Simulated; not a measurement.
Values are calculated unless marked as measured or tabulated.
Species: Pu III. Configuration: [Rn] 5f6. Code: a radial shooting solver on a logarithmic mesh with Libxc functionals. Model: scalar-relativistic Kohn-Sham, Slater X-alpha with alpha = 0.601, spin-polarised, spherical densities, finite nucleus; open shells are filled with parallel spins first (spin-orbit coupling, left out, can overturn this in heavy ions); Fermi nuclear charge, rms radius 5.8948 fm.

Normalised radial functions P(r) = r R(r), r in bohr:

```
   r/bohr * 5f up (the largest magnitude, 0.852, reaches the edge; | marks zero)
 0.002701                             *
 0.004194                             *
 0.006512                             *
  0.01019                             *
  0.01583                             *
  0.02457                             *
  0.03816                             *
  0.05972                             | *
  0.09273                             |    *
    0.144                             |         *
   0.2254                             |             *
   0.3499                             |      *
   0.5433                 *           |
   0.8436  *                          |
     1.32   *                         |
     2.05              *              |
    3.183                       *     |
    4.982                           * |
```

5f up: eigenvalue -13.912 eV, 1 radial node at r = 0.420 bohr, <r> = 1.41 bohr, 90 % of the charge inside 2.32 bohr.

Timing: the calculation behind this needed 0.33 s (wall time) on one thread (processor not recorded).
